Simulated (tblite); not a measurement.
C7H5BF2O2.
SMILES with atom numbers: `[F:1][CH:2]([F:3])[c:4]1[cH:5][cH:6][c:7]2[c:8]([cH:9]1)[O:10][BH:11][O:12]2` (hydrogens: H13 on C2; H14 on C5; H15 on C6; H16 on C9; H17 on B11)

Computed with GFN2-xTB (tblite), gas phase: L-BFGS steps from a force-field or distance-geometry start until the largest atomic force falls under 0.01 eV/Å.

Step 8: E = -992.4505 eV
```
atom  x, y, z in Å  |  force x, y, z in eV/Å
F1     -3.2229    0.0620    1.3886    0.046   0.009   0.022
C2     -2.6760   -0.3302    0.2081    0.026   0.017  -0.021
F3     -3.3547    0.3595   -0.7471    0.057   0.014  -0.009
C4     -1.1974   -0.0368    0.1583   -0.020  -0.011   0.006
C5     -0.7536    1.2751    0.3155   -0.017   0.016   0.009
C6      0.5939    1.5970    0.2801   -0.010   0.000  -0.001
C7      1.4854    0.5612    0.0795   -0.066  -0.049  -0.002
C8      1.0408   -0.7625   -0.0782   -0.023   0.074   0.013
C9     -0.3008   -1.0821   -0.0405   -0.019  -0.038  -0.005
O10     2.1205   -1.5634   -0.2552   -0.050   0.032   0.008
B11     3.2103   -0.7312   -0.2054    0.134  -0.039  -0.015
O12     2.8375    0.5739   -0.0010   -0.051  -0.001   0.005
H13    -2.9123   -1.3978    0.0722    0.036   0.026   0.009
H14    -1.4787    2.0587    0.4710   -0.032  -0.016  -0.004
H15     0.9316    2.6121    0.4045    0.013   0.008  -0.003
H16    -0.6382   -2.0979   -0.1587    0.008  -0.053  -0.013
H17     4.3076   -1.0855   -0.3218   -0.032   0.009   0.004
```

Step 9: E = -992.4514 eV
```
atom  x, y, z in Å  |  force x, y, z in eV/Å
F1     -3.2199    0.0633    1.3903    0.029   0.003  -0.008
C2     -2.6761   -0.3294    0.2083    0.052   0.013  -0.022
F3     -3.3515    0.3614   -0.7486    0.040   0.000   0.017
C4     -1.1977   -0.0383    0.1582    0.008   0.007   0.011
C5     -0.7532    1.2737    0.3158   -0.020   0.025   0.003
C6      0.5937    1.5984    0.2800   -0.017   0.001   0.003
C7      1.4834    0.5616    0.0795   -0.032  -0.048   0.000
C8      1.0390   -0.7618   -0.0778   -0.017   0.044   0.005
C9     -0.3022   -1.0842   -0.0405    0.001  -0.024  -0.007
O10     2.1191   -1.5620   -0.2550   -0.045   0.009   0.005
B11     3.2096   -0.7308   -0.2055    0.082  -0.025  -0.008
O12     2.8356    0.5739   -0.0006   -0.039   0.012   0.002
H13    -2.9089   -1.3979    0.0721    0.006   0.039   0.012
H14    -1.4789    2.0563    0.4704   -0.046  -0.002   0.001
H15     0.9334    2.6138    0.4045   -0.009  -0.020  -0.007
H16    -0.6381   -2.1009   -0.1595    0.010  -0.034  -0.009
H17     4.3057   -1.0851   -0.3216   -0.003   0.001   0.000
```

Step 10: E = -992.4519 eV
```
atom  x, y, z in Å  |  force x, y, z in eV/Å
F1     -3.2177    0.0640    1.3911    0.019   0.002  -0.021
C2     -2.6752   -0.3288    0.2081    0.050   0.009  -0.009
F3     -3.3490    0.3625   -0.7493    0.026   0.001   0.021
C4     -1.1977   -0.0389    0.1582    0.030   0.009   0.009
C5     -0.7533    1.2734    0.3160   -0.019   0.023   0.000
C6      0.5931    1.5992    0.2800   -0.013  -0.015   0.003
C7      1.4819    0.5613    0.0796   -0.019  -0.006   0.006
C8      1.0375   -0.7610   -0.0775    0.001   0.000  -0.002
C9     -0.3031   -1.0857   -0.0407   -0.003  -0.011  -0.004
O10     2.1178   -1.5609   -0.2547   -0.019  -0.006   0.001
B11     3.2100   -0.7308   -0.2056    0.004  -0.005   0.001
O12     2.8340    0.5739   -0.0004   -0.016   0.008  -0.001
H13    -2.9068   -1.3973    0.0723   -0.008   0.035   0.011
H14    -1.4799    2.0550    0.4701   -0.050   0.003   0.003
H15     0.9343    2.6143    0.4043   -0.017  -0.024  -0.007
H16    -0.6378   -2.1032   -0.1602    0.013  -0.014  -0.006
H17     4.3049   -1.0849   -0.3215    0.021  -0.006  -0.002
```

**Question.** Estimate the geometry and energy of step 11. (The exact step hangs on the optimiser's Hessian estimate; all steps are aligned on step 10, rigid shifts and turns removed.)

**Answer.** E = -992.4522 eV, largest force 0.045 eV/Å
```
atom  x, y, z in Å  |  force x, y, z in eV/Å
F1     -3.2160    0.0645    1.3911    0.015   0.005  -0.019
C2     -2.6738   -0.3282    0.2079    0.033   0.005   0.004
F3     -3.3471    0.3631   -0.7492    0.017   0.007   0.013
C4     -1.1971   -0.0392    0.1585    0.030   0.008   0.005
C5     -0.7538    1.2736    0.3161   -0.014   0.013  -0.001
C6      0.5926    1.5994    0.2801   -0.020  -0.005   0.005
C7      1.4806    0.5611    0.0798    0.006   0.006   0.005
C8      1.0367   -0.7606   -0.0774   -0.003  -0.032  -0.006
C9     -0.3037   -1.0868   -0.0408    0.013   0.002  -0.002
O10     2.1167   -1.5603   -0.2546    0.008  -0.016  -0.003
B11     3.2103   -0.7309   -0.2056   -0.042   0.010   0.006
O12     2.8328    0.5739   -0.0003   -0.001   0.001  -0.002
H13    -2.9058   -1.3962    0.0726   -0.012   0.021   0.007
H14    -1.4815    2.0543    0.4700   -0.045   0.003   0.003
H15     0.9345    2.6141    0.4041   -0.018  -0.021  -0.007
H16    -0.6374   -2.1048   -0.1607    0.011  -0.002  -0.004
H17     4.3050   -1.0850   -0.3215    0.024  -0.007  -0.003
```

The energy changes by -0.0003 eV. The first-order estimate −F·Δx gives -0.0004 eV and the mean of the old and new forces, exact on a quadratic surface, -0.0003 eV. The step makes an angle of 46° with the force vector and moves no atom by more than 0.002 Å.

What follows is the cost of the whole relaxation. On one thread of an Arm Neoverse N1, no GPU, shared host, this took 0.32 s wall.
